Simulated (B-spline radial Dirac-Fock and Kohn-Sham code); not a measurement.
No³⁺: eigenvalues, ΔSCF and the reference

System: nobelium as No³⁺, [Rn] 5f12 6d1 (an excited configuration).

The density-functional columns are spherical, spin-unpolarised Dirac-Kohn-Sham results without Breit or QED terms: −ε is minus the orbital energy of the initial state and ΔSCF the difference of two total energies. The reference in the last column comes from relaxed Dirac-Fock hole states (ΔSCF) with Breit and QED corrections and a finite nucleus. All numbers are from an atomic code on a B-spline grid, in eV; a selection of levels is shown. The Kohn-Sham columns are given as differences from the reference. For the 1s level of heavy atoms much of the gap between ΔSCF and the reference is the Breit and QED part, -1065.5 eV here; for other levels the error of the functional can be larger.

```
level  LDA −ε − DF  LDA ΔSCF − DF  Dirac-Fock
   1s       +154.4        +1077.1    149244.9
   2s       -181.6           -1.3     29276.5
2p1/2        -84.1         +157.3     28301.5
2p3/2       -157.6          +14.6     21896.0
   3s       -128.4          -74.5      7730.4
3p1/2        -97.8          -38.4      7284.9
3p3/2       -103.5          -55.3      5758.2
3d3/2        -77.3          -18.4      5076.7
3d5/2        -81.6          -26.2      4791.2
   4s        -77.7          -54.4      2149.4
4p1/2        -65.0          -41.4      1941.3
4p3/2        -63.4          -42.9      1519.7
4d3/2        -47.4          -26.3      1194.9
4d5/2        -47.1          -26.8      1120.9
   5s        -31.6          -19.6       539.6
5p1/2        -25.4          -13.6       451.2
5p3/2        -27.8          -17.0       342.0
5d3/2        -17.4           -7.2       211.1
5d5/2        -17.5           -7.5       194.7
   5f         -5.6           +3.0       47.34
   6s        -10.5           -2.7       108.7
6p1/2         -6.4           +1.1       78.97
6p3/2         -5.5           +1.2       59.47
   6d         -3.7           +1.3       29.46
```

Values without a named source are computed, but for edge energies of neutral atoms, which are taken from tables.
